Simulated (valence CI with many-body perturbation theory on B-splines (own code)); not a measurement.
# Questions on Es35+

Calculated by valence CI with perturbative core correlation (CI+MBPT): four valence electrons over a frozen Dirac-Fock core [Kr] 4d10 4f14, radial functions for each j: 11 s, 11 p, 9 d, 7 f, 5 g, 2 h, 1 i, with the one-electron correlation potential Σ1 (screened to all orders), the two-electron term Σ2, the three-electron term Σ3, Breit, model QED; selected single and double excitations, second order for the rest (own B-spline code, finite nucleus).

The last digits are not significant, and no measured levels were compared; by estimate large intervals hold to a few tenths of a per cent, small ones and those within an open d or f shell to about a per cent. The list stops below the first excitations out of the core.

Levels are named by their leading jj configuration (3d3/2^4 stands for four electrons in 3d with j = 3/2), which in mixed levels can hold well under half, so a name can repeat and another be missing.

Rates and lifetimes use the calculated energies. Strong lines usually hold to 10 to 20 %, long lifetimes can be off by a factor of two.

Problem. What is the ground level?

Solution. (5s^2 5p1/2^2) J=0, composition 69 % 5s²5p² ³P + 31 % 5s²5p² ¹S.

Problem. Name the longest-lived excited levels whose lifetime is computed, and their main decay.

Solution. (5s^2 5p1/2 5p3/2) J=2 at 930150 cm⁻¹ lives 691 ns, mostly by E2 to (5s^2 5p1/2^2) J=0; (5s^2 5p1/2 5p3/2) J=1 at 906410 cm⁻¹ lives 118 ns, mostly by M1 to (5s^2 5p1/2^2) J=0.

Problem. Among levels below 1921400 cm⁻¹, which E1 lines absorb most strongly from the ground level?

Solution. to (5s 5p1/2^2 5p3/2) J=1 at 6.086 nm, f = 1.08.

Problem. Where does the other parity begin?

Solution. At (5s 5p1/2^2 5p3/2) J=2, 1564400 cm⁻¹.

Problem. What is the ionisation energy?

Solution. 1323.3 eV; NIST lists 1310 ± 70 eV (theoretical).

Time and hardware: the run behind this took 95 s on one thread of Arm Neoverse V2. The host was shared with other jobs, which can slow a run.
